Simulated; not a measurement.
`O[SiH2]S[SiH3]` + `[NH2][ZnH]` → `O[SiH2][NH][ZnH]` + `[SiH3]S`  (ligand exchange at the Si–S bond)

Computed with an electronic-structure code on PBE0-D4/def2-TZVP structures; ΔE is electronic, products minus reactants. CCSD(T)/CBS adds triple-zeta CCSD(T) − MP2 to the extrapolated MP2 energy (def2 sets, frozen cores). DFT in def2-TZVPP. B3LYP here is the variant with VWN-RPA as its local correlation; programs differ in this. Scalar relativity is left out up to krypton. Each species was taken in one conformer, which may not be the lowest.

Q: Is it downhill or uphill in electronic energy at CCSD(T)/CBS, and by how much? (An estimate is asked.)

A: The calculation gave: Downhill: ΔE = -14.7 kJ/mol.

Q: What do these levels give: PBE-D4, r2SCAN-D4, B3LYP-D4, ωB97M-V, B2PLYP, PBE, r2SCAN, PBE0, MP2/def2-TZVPP, HF/def2-QZVPP, MP2/CBS(def2), CCSD/CBS(def2)? (An estimate is asked.)

A: The calculation gave: PBE-D4 -0.5, r2SCAN-D4 -11.7, B3LYP-D4 -11.4, ωB97M-V -14.9, B2PLYP -15.1, PBE -2.2, r2SCAN -12.2, PBE0 -8.5, MP2/def2-TZVPP -13.1, HF/def2-QZVPP -30.7, MP2/CBS(def2) -8.8, CCSD/CBS(def2) -17.3 kJ/mol.

Largest T1 diagnostic among the species: 0.016.

In def2-TZVPP, CCSD(T) changes the Hartree–Fock value by +11.1 kJ/mol (the triples alone add +2.6 kJ/mol) and MP2 by +17.0 kJ/mol. From PBE to PBE0 (25 % exact exchange), in def2-TZVPP and without D4, ΔE moves by −6.3 kJ/mol.

Wall-clock times of runs on species here (5 to 10 atoms): PBE-D4/def2-TZVPP single point (4 runs), 1.3 to 4.4 s each on 2 to 4 threads; CCSD(T)/def2-TZVPP single point (2 runs), 8 s to 2.9 min each on 2 threads. The processor was Arm Neoverse V1 (where recorded). Some hosts were shared, so the times are rough. The program was a development build.
